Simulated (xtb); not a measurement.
xtb was given this input:
```
$ xtb mol.xyz --gfn 2 --chrg 1 --opt vtight --json

# file mol.xyz
5

P     -0.00912603    -0.07270913    -0.03821027
H     -0.76182825    -0.84231618    -0.78521194
H      0.35808835    -0.64829938     1.15721512
H     -0.68297787     1.11707023     0.22337377
H      1.19738349     0.40014217    -0.63650464
```

Q: Estimate the total energy at the end of the optimisation that GFN2-xTB (xtb) returns for this input.

A: -4.0782 Eh

Q: What is the computed HOMO-LUMO gap (GFN2-xTB)?

A: 8.48 eV
